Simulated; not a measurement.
Which is lower?

Two relaxed structures of C2H5NSi, closed shell (PBE0-D4/def2-TZVP; forces vanish, vibrations not checked).

A:

C1  (-0.733, 0.502, -1.471)
Si2  (-0.302, -0.501, -0.176)
C3  (1.079, -0.673, 2.064)
N4  (0.736, 0.046, 1.085)
H5  (-0.376, 1.521, -1.560)
H6  (0.754, -1.714, 2.216)
H7  (-1.387, 0.152, -2.261)
H8  (-0.779, -1.901, -0.032)
H9  (1.743, -0.268, 2.835)
(Å)

B:

```json
{"atom": "C1", "x (Å)": "-0.7166", "y (Å)": "0.7388", "z (Å)": "-0.9568"}
{"atom": "Si2", "x (Å)": "0.1305", "y (Å)": "-0.6309", "z (Å)": "-0.0370"}
{"atom": "C3", "x (Å)": "0.7685", "y (Å)": "-0.4688", "z (Å)": "1.6148"}
{"atom": "N4", "x (Å)": "1.7047", "y (Å)": "-0.3122", "z (Å)": "0.7598"}
{"atom": "H5", "x (Å)": "-0.3600", "y (Å)": "0.7860", "z (Å)": "-1.9890"}
{"atom": "H6", "x (Å)": "-0.5156", "y (Å)": "1.6974", "z (Å)": "-0.4756"}
{"atom": "H7", "x (Å)": "-1.7978", "y (Å)": "0.5826", "z (Å)": "-0.9826"}
{"atom": "H8", "x (Å)": "-0.0441", "y (Å)": "-1.9710", "z (Å)": "-0.6374"}
{"atom": "H9", "x (Å)": "0.8304", "y (Å)": "-0.4218", "z (Å)": "2.7039"}
```

Basis: def2-TZVPP; cores frozen in the correlated methods. B3LYP uses VWN-RPA correlation.

Q: Which structure is lower at CCSD(T), and by how much? (To be estimated.)

A: The calculation gives: B, by 0.483 eV (electronic energy, against the other). By their contacts, A is C₂H₅NSi (C=N[SiH]=C) and B is C₂H₅NSi (C[SiH]1C=N1).

All methods give the same order:

```
   method  E(B) − E(A) (eV)
   PBE-D4            -0.458
r2SCAN-D4            -0.506
  PBE0-D4            -0.554
 B3LYP-D4            -0.339
  wB97M-V            -0.568
       HF            -0.443
      MP2            -0.569
     CCSD            -0.496
  CCSD(T)            -0.483
```

T1 diagnostic: at most 0.016. The restricted Hartree–Fock reference is unstable towards an unrestricted one at one or more of these structures.

For scale, one of the runs: CCSD(T)/def2-TZVPP, 205 basis functions, launched by `dft run in.yaml --threads 2 --pin off --events-out ev --progress --plain --max-ram 4352MiB`. Hardware: 2 CPU threads of an Intel Xeon Platinum 8559C, shared host. Wall time 35 s; peak host memory 2.6 GiB.
